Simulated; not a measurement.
The sulfur ion S3+, configuration [He] 2s2 2p5 3s2 3p2 (not the ground configuration). All-electron calculation, Dirac Kohn-Sham, AM05, spin-unpolarised, spherical densities, point nucleus; open shells fill j = l - 1/2 first. Program: a radial shooting solver on a logarithmic mesh with Libxc functionals.

Normalised radial functions P(r) = r R(r) (large component), r in bohr:

```
   r/bohr * 2p1/2, o 2p3/2, + 3s1/2 (the largest magnitude, 1.48, reaches the edge; | marks zero, & curves that meet)
  0.01143                             & +
  0.01442                             &  +
  0.01819                             |& +
  0.02312                             |&  +
  0.02916                             | & +
  0.03706                             |  & +
  0.04674                             |   &+
  0.05895                             |    &*
  0.07494                             |   +   &
   0.0945                             |  +       &
   0.1201                             |+            &
   0.1515                           + |                 &
   0.1911                        +    |                     &
   0.2429                      +      |                        o*
   0.3063                    +        |                          &
   0.3894                     +       |                         &
   0.4911                         +   |                      &
   0.6193                             | +              &
   0.7873                             |        + &
   0.9929                             |     &        +
    1.262                             | *o             +
    1.592                             |&             +
    2.007                             &          +
    2.552                             &     +
    3.218                             & +
    4.091                             &+
     5.16                             &
```

2p1/2: eigenvalue -223.68 eV, 0 radial nodes, <r> = 0.425 bohr, 90 % of the charge inside 0.704 bohr. 2p3/2: eigenvalue -222.32 eV, 0 radial nodes, <r> = 0.427 bohr, 90 % of the charge inside 0.707 bohr. 3s1/2: eigenvalue -56.694 eV, 2 radial nodes at r = 0.128, 0.580 bohr, <r> = 1.44 bohr, 90 % of the charge inside 2.13 bohr.

The run behind this took 0.05 s of wall time on one thread (processor not recorded).
